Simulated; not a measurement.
Relaxing a trial structure of C2H7PSi2

The starting geometry of this gas-phase singlet was optimised with GFN2-xTB; its bonds are those of `C#C[SiH2][SiH2]P`.

| atom | x (Å) | y (Å) | z (Å) |
| --- | --- | --- | --- |
| C | 2.2082 | 0.7084 | 1.8110 |
| C | 1.6540 | -0.0724 | 1.0831 |
| P | -0.9193 | 1.8123 | -1.7876 |
| Si | 0.7807 | -1.2076 | -0.0901 |
| Si | 0.3080 | -0.0428 | -2.0531 |
| H | 2.6978 | 1.3797 | 2.4575 |
| H | -0.4193 | -1.6723 | 0.6246 |
| H | 1.6648 | -2.3614 | -0.2984 |
| H | 1.5149 | 0.4144 | -2.7556 |
| H | -0.4567 | -0.8536 | -3.0126 |
| H | -0.1674 | 2.3103 | -0.7400 |
| H | -1.8393 | 1.2417 | -0.9273 |

Problem. Predict what becomes of its bonds when it is optimised with B3LYP-D3(BJ)/def2-SVP.

Solution. It keeps its bonds, and is `C#C[SiH2][SiH2]P`.

The energy falls by 0.15 eV over 12 steps:

```json
{"step": "1", "E − E(last) (eV)": "0.152"}
{"step": "2", "E − E(last) (eV)": "0.032"}
{"step": "3", "E − E(last) (eV)": "0.007"}
{"step": "5", "E − E(last) (eV)": "0.003"}
{"step": "6", "E − E(last) (eV)": "0.002"}
{"step": "7", "E − E(last) (eV)": "0.001"}
{"step": "8", "E − E(last) (eV)": "0.000"}
{"step": "10", "E − E(last) (eV)": "0.000"}
{"step": "11", "E − E(last) (eV)": "0.000"}
{"step": "12", "E − E(last) (eV)": "0.000"}
```

Final geometry (Å):

```json
{"atom": "C", "x (Å)": "2.1379", "y (Å)": "0.8021", "z (Å)": "1.7305"}
{"atom": "C", "x (Å)": "1.6021", "y (Å)": "-0.0372", "z (Å)": "1.0292"}
{"atom": "P", "x (Å)": "-0.8456", "y (Å)": "1.8664", "z (Å)": "-1.6498"}
{"atom": "Si", "x (Å)": "0.7755", "y (Å)": "-1.2238", "z (Å)": "-0.1047"}
{"atom": "Si", "x (Å)": "0.3203", "y (Å)": "-0.0470", "z (Å)": "-2.0879"}
{"atom": "H", "x (Å)": "2.6137", "y (Å)": "1.5332", "z (Å)": "2.3586"}
{"atom": "H", "x (Å)": "-0.5024", "y (Å)": "-1.6812", "z (Å)": "0.5149"}
{"atom": "H", "x (Å)": "1.6596", "y (Å)": "-2.4073", "z (Å)": "-0.3135"}
{"atom": "H", "x (Å)": "1.5975", "y (Å)": "0.3342", "z (Å)": "-2.7598"}
{"atom": "H", "x (Å)": "-0.4838", "y (Å)": "-0.8794", "z (Å)": "-3.0322"}
{"atom": "H", "x (Å)": "-0.0278", "y (Å)": "2.2032", "z (Å)": "-0.5261"}
{"atom": "H", "x (Å)": "-1.8205", "y (Å)": "1.1933", "z (Å)": "-0.8477"}
```

No frequencies were run, so the end isn't proven a minimum. Run with an electronic-structure code, 39 s on 2 threads of Intel(R) Xeon(R) Processor @ 2.70GHz, with other jobs on the host.
